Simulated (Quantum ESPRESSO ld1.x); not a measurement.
The numbers below are computed, except where a source is named.
Task: These are the eigenvalues of the occupied orbitals of an atom or ion with whole-number occupations (Ry). Level of theory: Dirac Kohn-Sham, LDA (Slater exchange, VWN5 correlation), spin-unpolarised, spherical densities, point nucleus (ld1.x of Quantum ESPRESSO 7.5).

| orbital | eigenvalue |
|---|---|
| 1s1/2 | -10468.4 |
| 2s1/2 | -2410.00 |
| 2p1/2 | -2349.86 |
| 2p3/2 | -1957.41 |
| 3s1/2 | -938.739 |
| 3p1/2 | -915.889 |
| 3p3/2 | -811.520 |
| 3d3/2 | -783.086 |

Which element is it, and in what charge state? The configuration may be excited. Open shells, if any, fill j = l - 1/2 first.

Result: Z = 98, californium, charge +79: Cf79+ in [Ar] 3d1. The list shows which subshells hold electrons but not how many an open one holds; the 1s level, -5234.2 hartree, gives Z - s = 102.3 by -(Z - s)^2/2, which with screening and relativity narrows Z to a few neighbours, and the depths of the outer levels then fix element, charge and occupations together.

Timing: the calculation behind this took 0.63 s on one thread (processor not recorded).
